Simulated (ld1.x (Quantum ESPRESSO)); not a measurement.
# Ra: PAW pseudisation with Wu–Cohen, scalar-relativistic reference atom.

ld1.x (Quantum ESPRESSO) 7.5 was run on this input:

```
&input
   title='Ra', zed=88., rel=1, dft='WC', iswitch=3,
   config='[Rn] 6d0 7s2 7p0',
   nld=3, rlderiv=4.45, eminld=-2.0, emaxld=5.0, deld=0.02
 /
 &inputp
   pseudotype=3, lpaw=.true., tm=.true., lloc=-2, rcloc=3.10,
   nlcc=.true., new_core_ps=.true.,
   which_augfun='BG', rmatch_augfun=2.50,
   file_pseudopw='Ra.UPF', file_wfcaegen='ae.wfc', file_wfcncgen='nc.wfc', file_beta='beta', file_chi='chi', file_wfcusgen='us.wfc'
 /
6
7S  1  0   2.00   0.00  3.25  4.10  0.0
7S  1  0   0.00   0.40  3.25  4.10  0.0
7P  2  1   0.00   0.00  2.90  3.65  0.0
7P  2  1   0.00   2.05  2.90  3.65  0.0
6D  3  2   0.00   0.00  3.00  3.50  0.0
6D  3  2   0.00   2.05  3.00  3.50  0.0
 &test
   configts(1)='6d0 7s2 7p0'
 /
```

Command:

```bash
ld1.x < Ra.in > Ra.out
```

Output (shortened: banner, matrices, multipoles, cross overlaps and the repeated all-electron block are left out):

```
[... start of the log left out ...]
     [... 1 repeated lines left out ...]
     WARNING: using Bloechl style augmentation functions is not a good idea, as analytical overlap are not implemented in pwscf: use BESSEL or GAUSS instead.
     [... 1 repeated lines left out ...]
     WARNING: using Bloechl style augmentation functions is not a good idea, as analytical overlap are not implemented in pwscf: use BESSEL or GAUSS instead.
     [... 1 repeated lines left out ...]
     WARNING: using Bloechl style augmentation functions is not a good idea, as analytical overlap are not implemented in pwscf: use BESSEL or GAUSS instead.
     [... 1 repeated lines left out ...]
     WARNING: using Bloechl style augmentation functions is not a good idea, as analytical overlap are not implemented in pwscf: use BESSEL or GAUSS instead.
     [... 1 repeated lines left out ...]
     WARNING: using Bloechl style augmentation functions is not a good idea, as analytical overlap are not implemented in pwscf: use BESSEL or GAUSS instead.
     [... 1 repeated lines left out ...]
     WARNING: using Bloechl style augmentation functions is not a good idea, as analytical overlap are not implemented in pwscf: use BESSEL or GAUSS instead.
     [... 1 repeated lines left out ...]
     WARNING: using Bloechl style augmentation functions is not a good idea, as analytical overlap are not implemented in pwscf: use BESSEL or GAUSS instead.
     [... 1 repeated lines left out ...]
     WARNING: using Bloechl style augmentation functions is not a good idea, as analytical overlap are not implemented in pwscf: use BESSEL or GAUSS instead.
     [... 1 repeated lines left out ...]
     WARNING: using Bloechl style augmentation functions is not a good idea, as analytical overlap are not implemented in pwscf: use BESSEL or GAUSS instead.
     [... 1 repeated lines left out ...]
     WARNING: using Bloechl style augmentation functions is not a good idea, as analytical overlap are not implemented in pwscf: use BESSEL or GAUSS instead.
     [... 1 repeated lines left out ...]
     WARNING: using Bloechl style augmentation functions is not a good idea, as analytical overlap are not implemented in pwscf: use BESSEL or GAUSS instead.
     [... 1 repeated lines left out ...]
     WARNING: using Bloechl style augmentation functions is not a good idea, as analytical overlap are not implemented in pwscf: use BESSEL or GAUSS instead.
     [... 1 repeated lines left out ...]
     WARNING: using Bloechl style augmentation functions is not a good idea, as analytical overlap are not implemented in pwscf: use BESSEL or GAUSS instead.
     [... 1 repeated lines left out ...]
     WARNING: using Bloechl style augmentation functions is not a good idea, as analytical overlap are not implemented in pwscf: use BESSEL or GAUSS instead.
     Gaussians generated with zeta:     4.840000

 %%%%%%%%%%%%%%%%%%%%%%%%%%%%%%%%%%%%%%%%%%%%%%%%%%%%%%%%%%%%%%%%%%%%%%%%%%%%%%
     Error in routine new_paw_hamiltonian (1):
     negative rho
 %%%%%%%%%%%%%%%%%%%%%%%%%%%%%%%%%%%%%%%%%%%%%%%%%%%%%%%%%%%%%%%%%%%%%%%%%%%%%%

     stopping ...
```

The run stopped because the spherical valence density built from the smooth waves and the augmentation charge turned negative at some radius.

The run took about 0.33 s on one core of a shared server CPU.
